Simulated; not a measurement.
The lawrencium ion Lr+, configuration [Rn] 5f14 7s2 (the NIST ground configuration). Calculated with a radial shooting solver on a logarithmic mesh with Libxc functionals: Dirac Kohn-Sham, LDA (Slater exchange, Perdew-Wang correlation), spin-unpolarised, spherical densities, point nucleus.

Radial electron density D(r) = 4 pi r^2 rho(r):

r (bohr)  D(r) (e/bohr)
0.002362          105.0
0.002772          119.1
0.003253          133.1
0.003787          145.6
0.004444          157.2
0.005215          166.2
0.006071          171.3
0.007124          172.7
0.00836           169.8
0.009811          163.6
0.01142           156.3
0.0134            149.8
0.01573           147.9
0.01831           152.6
0.02149           164.7
0.02522           181.6
0.02959           197.3
0.03445           204.7
0.04043           200.5
0.04744           186.2
0.05523           172.0
0.06481           168.1
0.07606           180.0
0.08925           198.2
0.1039            203.9
0.1219            186.7
0.1431            155.9
0.1666            136.7
0.1955            140.3
0.2294            153.4
0.2692            148.5
0.3134            119.7
0.3678            82.76
0.4316            61.26
0.5024            57.01
0.5896            56.51
0.6919            50.53
0.812             40.16
0.9453            30.49
1.109             22.28
1.302             15.63
1.515             10.39
1.778             6.202
2.087             3.514
2.449             2.048
2.851             1.319
3.346            0.8486
3.926            0.4975
4.571            0.2518
5.364           0.09629
6.295           0.02733
7.387          0.005515
8.6           0.0008434

D(r) has 5 maxima, at r = 0.00690, 0.0353, 0.101, 0.243, 0.544 bohr, and minima at 0.0152, 0.0623, 0.175, 0.506 bohr, inside which lie 2.14, 10.72, 30.24, 64.42 electrons.

The calculation behind this took 0.29 s of wall time on one thread (processor not recorded).
